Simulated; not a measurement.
System: B2N, charge 0, multiplicity 2. SMILES: [B][N][B]
Geometry from a B3LYP-D3(BJ)/def2-TZVP optimisation:
```
N
B 1 1.3108
B 1 1.3108 2 180.00
```
Charge 0, spin multiplicity 2.

Quantity: vertical electron affinity (to the singlet state of charge -1; a negative value means that the extra electron is unbound and the number depends on the basis; each state is the SCF solution reached for its spin; for the doublet the Hartree-Fock reference is unstable and T1 is 0.058), in eV. Conventions: valence correlation only, UHF/UKS for unpaired electrons, spin-orbit terms neglected. Non-relativistic. Rows without aug- sets lack part of the diffuse shells that anions need, so they hang on the basis. 

```
level                 program  vertical electron affinity (eV)
--------------------  -------  -------------------------------
SVWN5/def2-TZVPD      unnamed                             2.87
PBE/def2-TZVPD        unnamed                              ___
r2SCAN/def2-TZVPD     unnamed                             2.81
B3LYP/def2-TZVPD      unnamed                             3.04
PBE0/def2-TZVPD       unnamed                             3.01
BHLYP/def2-TZVPD      unnamed                             3.21
CAM-B3LYP/def2-TZVPD  unnamed                              ___
wB97M-V/def2-TZVPD    unnamed                              ___
wB97X-V/def2-TZVPD    unnamed                             3.44
wB97X/def2-TZVPD      unnamed                             3.41
CCSD/aug-cc-pVDZ      unnamed                             3.16
CCSD/aug-cc-pVTZ      unnamed                             3.25
CCSD(T)/aug-cc-pVDZ   unnamed                              ___
CCSD(T)/aug-cc-pVTZ   unnamed                             3.24
```

Q: Fill in the missing entries.

A: 
- PBE/def2-TZVPD, vertical electron affinity (eV): 2.74
- CAM-B3LYP/def2-TZVPD, vertical electron affinity (eV): 3.35
- wB97M-V/def2-TZVPD, vertical electron affinity (eV): 3.46
- CCSD(T)/aug-cc-pVDZ, vertical electron affinity (eV): 3.14
